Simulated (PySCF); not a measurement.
A species of formula C3H4O3S2Si has this rotational fingerprint, computed with wB97X-D/def2-SVPD in PySCF (dipole) on a GFN2-xTB geometry, gas phase:

- Rotational constants: A = 1550, B = 796.4, C = 742.5 MHz
- Dipole components: |μa| = 0.06 D, |μb| = 0.07 D, |μc| = 1.55 D
- Inertial defect: -279.99 u·Å²
- κ: -0.87

Question: Which candidate fits, each taken in the one conformer that was computed?
A. `[O:1]=[CH:2][O:3][Si:4]1([OH:5])[S:6][CH:7]=[CH:8][S:9]1` with O1–C2–O3–Si4 0°, C2–O3–Si4–O5 0°, O3–Si4–O5–H 0°
B. `[O:1]=[C:2]([OH:3])[Si:4]1([OH:5])[S:6][CH:7]=[CH:8][S:9]1` with O1–C2–O3–H 0°, O1–C2–Si4–O5 1°, C2–Si4–O5–H -1°

Answer: B. It is O=C(O)[Si]1(O)SC=CS1, an asymmetric top, point group Cs. The candidates at the same level (rigid rotor, commonest isotopes):

```json
{"SMILES": "O=CO[Si]1(O)SC=CS1", "A (MHz)": "1914", "B (MHz)": "780.0", "C (MHz)": "667.6", "μa (D)": "0.57", "μb (D)": "0.00", "μc (D)": "1.80", "Δ (u·Å²)": "-155.06", "point group": "Cs", "rotor": "asymmetric top"}
{"SMILES": "O=C(O)[Si]1(O)SC=CS1", "A (MHz)": "1550", "B (MHz)": "796.4", "C (MHz)": "742.5", "μa (D)": "0.06", "μb (D)": "0.07", "μc (D)": "1.55", "Δ (u·Å²)": "-279.99", "point group": "Cs", "rotor": "asymmetric top"}
```

`O=CO[Si]1(O)SC=CS1` has A 23 % too high. No structure here is proved a minimum.

Run times: of two timed runs behind this (TDDFT wB97X-D/def2-SVPD; inputs of 13 atoms), the shorter needed 1.9 min of wall time and the longer 2.1 min, on one thread of Arm Neoverse N1. The hosts were shared, so the times are rough.
